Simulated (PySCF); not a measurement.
PySCF input (CCSD(T)/cc-pVDZ):

```python
from pyscf import gto, scf, mp, cc as ccmod

mol = gto.M(
    atom='''
    C     0.01856678    0.00586762    0.50929403
    Cl    0.82549883   -1.21861678   -0.10606132
    Cl   -0.83205181    1.21654586   -0.07368951
    ''',
    basis='cc-pvdz',
    charge=1,
    spin=1,
    verbose=4,
)

mf = scf.UHF(mol)
mf.conv_tol = 1e-10
mf.max_cycle = 100
mf.kernel()
mo, _, stable, _ = mf.stability(return_status=True)
if not stable:
    mf.kernel(mf.make_rdm1(mo, mf.mo_occ))
mp2 = mp.MP2(mf, frozen=11).run()
cc = ccmod.CCSD(mf, frozen=11)
cc.max_cycle = 100
cc.kernel()
et = cc.ccsd_t()
print(f'E(CCSD(T)) = {cc.e_tot + et:.9f}')
```

Output:

```
PySCF version 2.14.0

[INPUT] verbose = 4
[INPUT] num. atoms = 3
[INPUT] num. electrons = 39
[INPUT] charge = 1
[INPUT] spin (= nelec alpha-beta = 2S) = 1
[INPUT] symmetry False subgroup None
[INPUT] Mole.unit = angstrom
[INPUT] Symbol           X                Y                Z      unit          X                Y                Z       unit  Magmom
[INPUT]  1 C      0.018566780000   0.005867620000   0.509294030000 AA    0.035086129215   0.011088194803   0.962426233576 Bohr   0.0
[INPUT]  2 Cl     0.825498830000  -1.218616780000  -0.106061320000 AA    1.559966704849  -2.302851964999  -0.200426847210 Bohr   0.0
[INPUT]  3 Cl    -0.832051810000   1.216545860000  -0.073689510000 AA   -1.572350042349   2.298938493373  -0.139252992153 Bohr   0.0

nuclear repulsion = 119.793101737359
number of shells = 15
number of NR pGTOs = 108
number of NR cGTOs = 50
basis = cc-pvdz
ecp = {}

******** <class 'pyscf.scf.uhf.UHF'> ********
method = UHF
initial guess = minao
damping factor = 0
level_shift factor = 0
DIIS = <class 'pyscf.scf.diis.CDIIS'>
diis_start_cycle = 1
diis_space = 8
diis_damp = 0
SCF conv_tol = 1e-10
SCF conv_tol_grad = None
SCF max_cycles = 100
direct_scf = True
direct_scf_tol = 1e-13
number electrons alpha = 20  beta = 19
Set gradient conv threshold to 1e-05
init E= -957.446826563007
  alpha nocc = 20  HOMO = -0.134358884280593  LUMO = -0.0233598693426744
  beta  nocc = 19  HOMO = -0.433325563326262  LUMO = -0.134358884280593

WARN: HOMO -0.134358884280593 >= LUMO -0.134358884280593

cycle= 1 E= -956.275730501593  delta_E= 1.17  |g|= 0.517  |ddm|= 1.49
  alpha nocc = 20  HOMO = -0.746709717415045  LUMO = -0.369547598323255
  beta  nocc = 19  HOMO = -0.784438382586386  LUMO = -0.38642254620701
  HOMO = -0.746709717415  LUMO = -0.386422546207  gap/eV = 9.80391
cycle= 2 E= -956.366067678069  delta_E= -0.0903  |g|= 0.398  |ddm|= 0.843
  alpha nocc = 20  HOMO = -0.677881850803388  LUMO = -0.233616606263549
  beta  nocc = 19  HOMO = -0.751929045182654  LUMO = -0.245828481973853
  HOMO = -0.677881850803  LUMO = -0.245828481974  gap/eV = 11.75677
cycle= 3 E= -956.449286656321  delta_E= -0.0832  |g|= 0.0563  |ddm|= 0.294
  alpha nocc = 20  HOMO = -0.677796858256915  LUMO = -0.214801615812959
  beta  nocc = 19  HOMO = -0.733250537458089  LUMO = -0.22028338167705
  HOMO = -0.677796858257  LUMO = -0.220283381677  gap/eV = 12.44958
cycle= 4 E= -956.453016230582  delta_E= -0.00373  |g|= 0.0241  |ddm|= 0.113
  alpha nocc = 20  HOMO = -0.687344796477108  LUMO = -0.213300261317801
  beta  nocc = 19  HOMO = -0.739511350075232  LUMO = -0.214018148551423
  HOMO = -0.687344796477  LUMO = -0.214018148551  gap/eV = 12.87987
cycle= 5 E= -956.454278499784  delta_E= -0.00126  |g|= 0.0106  |ddm|= 0.0757
  alpha nocc = 20  HOMO = -0.688592444077772  LUMO = -0.212139525811942
  beta  nocc = 19  HOMO = -0.741289575663491  LUMO = -0.21359153796854
  HOMO = -0.688592444078  LUMO = -0.213591537969  gap/eV = 12.92543
cycle= 6 E= -956.454573555566  delta_E= -0.000295  |g|= 0.00478  |ddm|= 0.0355
  alpha nocc = 20  HOMO = -0.688071216112083  LUMO = -0.210636495215588
  beta  nocc = 19  HOMO = -0.742133431358417  LUMO = -0.211893112593935
  HOMO = -0.688071216112  LUMO = -0.211893112594  gap/eV = 12.95747
cycle= 7 E= -956.454641865041  delta_E= -6.83e-05  |g|= 0.00176  |ddm|= 0.0176
  alpha nocc = 20  HOMO = -0.688004254726677  LUMO = -0.210537042409322
  beta  nocc = 19  HOMO = -0.742377766991579  LUMO = -0.211402166082286
  HOMO = -0.688004254727  LUMO = -0.211402166082  gap/eV = 12.96900
cycle= 8 E= -956.454651472403  delta_E= -9.61e-06  |g|= 0.000838  |ddm|= 0.00569
  alpha nocc = 20  HOMO = -0.687954871911188  LUMO = -0.210494851514195
  beta  nocc = 19  HOMO = -0.742407433506113  LUMO = -0.211118720382588
  HOMO = -0.687954871911  LUMO = -0.211118720383  gap/eV = 12.97537
cycle= 9 E= -956.45465404589  delta_E= -2.57e-06  |g|= 0.000384  |ddm|= 0.00266
  alpha nocc = 20  HOMO = -0.687983752631472  LUMO = -0.21042329594505
  beta  nocc = 19  HOMO = -0.742405602279869  LUMO = -0.2109110630327
  HOMO = -0.687983752631  LUMO = -0.210911063033  gap/eV = 12.98181
cycle= 10 E= -956.454654708907  delta_E= -6.63e-07  |g|= 0.00014  |ddm|= 0.00151
  alpha nocc = 20  HOMO = -0.687988125164047  LUMO = -0.210387602311301
  beta  nocc = 19  HOMO = -0.74240097642799  LUMO = -0.21083594794821
  HOMO = -0.687988125164  LUMO = -0.210835947948  gap/eV = 12.98397
cycle= 11 E= -956.454654788061  delta_E= -7.92e-08  |g|= 4.64e-05  |ddm|= 0.000566
  alpha nocc = 20  HOMO = -0.687977220370184  LUMO = -0.210380025104687
  beta  nocc = 19  HOMO = -0.74240706110994  LUMO = -0.210816006573439
  HOMO = -0.68797722037  LUMO = -0.210816006573  gap/eV = 12.98422
cycle= 12 E= -956.454654793814  delta_E= -5.75e-09  |g|= 1.71e-05  |ddm|= 0.000163
  alpha nocc = 20  HOMO = -0.687980367107475  LUMO = -0.210383041388627
  beta  nocc = 19  HOMO = -0.742412895866289  LUMO = -0.210819176069479
  HOMO = -0.687980367107  LUMO = -0.210819176069  gap/eV = 12.98422
cycle= 13 E= -956.454654794271  delta_E= -4.58e-10  |g|= 6.92e-06  |ddm|= 3.55e-05
  alpha nocc = 20  HOMO = -0.687978840579838  LUMO = -0.21038174348563
  beta  nocc = 19  HOMO = -0.74241436574756  LUMO = -0.210817118328167
  HOMO = -0.68797884058  LUMO = -0.210817118328  gap/eV = 12.98423
cycle= 14 E= -956.454654794352  delta_E= -8.09e-11  |g|= 1.66e-06  |ddm|= 2.14e-05
  alpha nocc = 20  HOMO = -0.687979050458765  LUMO = -0.210381759074579
  beta  nocc = 19  HOMO = -0.742414665268251  LUMO = -0.210817234390185
  HOMO = -0.687979050459  LUMO = -0.21081723439  gap/eV = 12.98423
Extra cycle  E= -956.454654794356  delta_E= -3.87e-12  |g|= 9.52e-07  |ddm|= 2.73e-06
converged SCF energy = -956.454654794356  <S^2> = 0.76683435  2S+1 = 2.0167641
uhf_internal: lowest eigs of H = [0.12133043 0.24102926 0.30680518]
<class 'pyscf.scf.uhf.UHF'> wavefunction is stable in the internal stability analysis

******** <class 'pyscf.mp.ump2.UMP2'> ********
nocc = (np.int64(9), np.int64(8)), nmo = (39, 39)
frozen orbitals 11
E(UMP2) = -956.826549165655  E_corr = -0.371894371298742
E(SCS-UMP2) = -956.811029815296  E_corr = -0.356375020940317
E_corr(same-spin) = -0.103728720713277
E_corr(oppo-spin) = -0.268165650585465

******** <class 'pyscf.cc.uccsd.UCCSD'> ********
CC2 = 0
CCSD nocc = (np.int64(9), np.int64(8)), nmo = (39, 39)
frozen orbitals 11
max_cycle = 100
direct = 0
conv_tol = 1e-07
conv_tol_normt = 1e-06
diis_space = 6
diis_start_cycle = 0
diis_start_energy_diff = 1e+09
Init t2, MP2 energy = -0.371894372395561
Init E_corr(UCCSD) = -0.371894372396486
cycle = 1  E_corr(UCCSD) = -0.383866896084897  dE = -0.0119725237  norm(t1,t2) = 0.107852
cycle = 2  E_corr(UCCSD) = -0.396659249939919  dE = -0.0127923539  norm(t1,t2) = 0.0341621
cycle = 3  E_corr(UCCSD) = -0.396979171529236  dE = -0.000319921589  norm(t1,t2) = 0.0245703
cycle = 4  E_corr(UCCSD) = -0.400294386791623  dE = -0.00331521526  norm(t1,t2) = 0.0131527
cycle = 5  E_corr(UCCSD) = -0.400035944292356  dE = 0.000258442499  norm(t1,t2) = 0.00323894
cycle = 6  E_corr(UCCSD) = -0.399998814051131  dE = 3.71302412e-05  norm(t1,t2) = 0.00107397
cycle = 7  E_corr(UCCSD) = -0.400056492999237  dE = -5.76789481e-05  norm(t1,t2) = 0.000533126
cycle = 8  E_corr(UCCSD) = -0.400059705920667  dE = -3.21292143e-06  norm(t1,t2) = 0.00014878
cycle = 9  E_corr(UCCSD) = -0.40005613423907  dE = 3.5716816e-06  norm(t1,t2) = 6.06802e-05
cycle = 10  E_corr(UCCSD) = -0.400057024705395  dE = -8.90466324e-07  norm(t1,t2) = 2.00885e-05
cycle = 11  E_corr(UCCSD) = -0.400056765723308  dE = 2.58982086e-07  norm(t1,t2) = 8.94025e-06
cycle = 12  E_corr(UCCSD) = -0.400056950156672  dE = -1.84433364e-07  norm(t1,t2) = 3.89288e-06
cycle = 13  E_corr(UCCSD) = -0.400056856334988  dE = 9.38216844e-08  norm(t1,t2) = 1.88974e-06
cycle = 14  E_corr(UCCSD) = -0.400056823207366  dE = 3.31276215e-08  norm(t1,t2) = 9.48454e-07
UCCSD converged
E(UCCSD) = -956.8547116175636  E_corr = -0.4000568232073665
UCCSD(T) correction = -0.0158637085713725
E(CCSD(T)) = -956.870575326
```
